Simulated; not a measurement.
Wavefunction ladder for CH₅BFN

```xyz
9

B    -0.660    0.977    0.131
C    -0.023   -0.426    0.259
N     0.952   -0.917   -0.457
F    -0.435   -1.299    1.153
H    -0.546    1.485    1.231
H    -0.103    1.585   -0.758
H    -1.843    0.773   -0.071
H     1.313   -1.848   -0.312
H     1.345   -0.330   -1.175
```

The species carries charge 0 and has multiplicity 1. The bonds changed during the relaxation, so this is another structure than the one it started from. The geometry is a stationary point of PBE0-D4/def2-TZVP. It is one conformer, not always the lowest. Frozen core, restricted reference. CBS rows extrapolate triple and quadruple zeta; past MP2 they add the triple-zeta difference.

```
     basis     HF (Eh)  MP2 corr.
  def2-SVP  -219.14272   -0.58500
def2-TZVPP  -219.40620   -0.73884
def2-QZVPP  -219.41624   -0.79523
```

(1) Estimate the CCSD correlation energy and the (T) correction in each basis where they were run (hartree).

Answers

(1) 
| basis | CCSD corr. | (T) |
| --- | --- | --- |
| def2-SVP | -0.62335 | -0.01695 |
| def2-TZVPP | -0.76909 | -0.02876 |
| CBS(def2) | -0.86725 | as TZ |

Wall-clock times of runs on this molecule (9 atoms): PBE0-D4/def2-SVP single point, 1.1 s; PBE0-D4/def2-QZVPP single point, 6.5 s; PBE0-D4/def2-TZVP relaxation, 17 s; PBE0-D4/def2-TZVP vibrational analysis, 1.7 min. They ran on 2 threads of Arm Neoverse V1. The hosts were shared, so the times are rough. The program was a development build.
